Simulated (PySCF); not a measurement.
Ionisation energy of Cf⁵⁸⁺ by level of theory

Cf⁵⁸⁺ [Kr] 4d4 [4d3/2^4, M_J = 0] → Cf⁵⁹⁺ [Kr] 4d3 [4d3/2^3, M_J = 3/2], as a difference of total energies. All numbers are calculated (PySCF 2.14, the two-component X2C-1e Hamiltonian, in an even-tempered Gaussian basis (16 s from 9.9 bohr⁻², ratio 2.8; 14 p from 13 bohr⁻², ratio 2.8; 9 d from 13 bohr⁻², ratio 2.8; 3 f from 49 bohr⁻², ratio 3)). Correlated levels: [Ar] 3d10 frozen; the 90 highest virtual spinors dropped. "Screened" scales the spin-orbit matrix elements by Boettger's factors to mimic the two-electron term; Breit and QED terms are absent.

```tsv
method	ionisation energy (eV)
GHF (spin-free)	3706.1
GMP2 (spin-free)	3706.0
GHF (screened spin-orbit)	3748.2
GMP2 (screened spin-orbit)	3748.7
```

Breit and QED terms and the two-electron picture change are absent.

The spin-free rows relax to the high-spin LS determinant and lack the spin-orbit shift.

The labels give the starting determinants; with spin-orbit coupling the two ends relaxed to ⟨J²⟩ = 0.00, ⟨L²⟩ = 2.70, ⟨S²⟩ = 2.70 and ⟨J²⟩ = 3.75, ⟨L²⟩ = 7.67, ⟨S²⟩ = 2.28.

For comparison: 3747 ± 6 eV (theoretical estimate listed by NIST; NIST Atomic Spectra Database, ionization energies).
